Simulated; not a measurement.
Problem. Charge is removed step by step from the 3d5/2 level of the arsenic ion As+, starting from [Ar] 3d(3/2: 4, 5/2: 6) 4s2 4p2. Level of theory: Dirac Kohn-Sham, BLYP, spin-unpolarised, spherical densities, finite nucleus; open shells fill j = l - 1/2 first; Fermi nuclear charge, rms radius 4.0968 fm (a radial shooting solver on a logarithmic mesh with Libxc functionals). At the starting occupation the eigenvalue is -49.776 eV. Estimate the energy to remove one whole electron from this level, the eigenvalue at the end, and how far E(n) bends from a straight line.

Solution. Delta-SCF 61.118 eV; final eigenvalue -72.952 eV; the deviation from the straight line is -2.899 eV at 0.5 electron removed, the largest on the grid computed. Slater's transition state (half an electron removed) gives 60.995 eV. Integrating minus the eigenvalue over the occupation (Janak's theorem) gives 61.118 eV. The mean slope of the eigenvalue, de/dn, is 23.2 eV per electron.

Time and hardware: 9 timed runs behind this took 0.1 to 0.11 s of wall time each (median 0.1 s), on one thread (processor not recorded).
